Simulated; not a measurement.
Values are calculated unless marked as measured or tabulated.
Coulomb parameter of the 5f shell of neutral plutonium in the model configuration [Rn] 5f5 6d1 7s2, as a second difference U = [E(n + 0.25) + E(n - 0.25) - 2 E(n)] / (0.25)^2 with all orbitals relaxed. "Bare": the charge of the atom changes with n. "Screened": the 6d shell takes up the change at fixed total charge, which measures U(5f,5f) + U(6d,6d) - 2 U(5f,6d). Level of theory: scalar-relativistic Kohn-Sham, LDA (Slater exchange, Perdew-Wang correlation), spin-unpolarised, spherical densities, point nucleus (a radial shooting solver on a logarithmic mesh with Libxc functionals). Estimate both.

Answer. U(bare) = 9.925 eV, U(screened by 6d) = 2.485 eV, against the Slater integral F0(5f,5f) = 18.660 eV with frozen orbitals. The step up makes a negative ion, whose loosely bound charge lowers the bare value.

Run times: 5 timed runs behind this needed 0.29 to 0.3 s of wall time each (median 0.29 s), on one thread (processor not recorded).
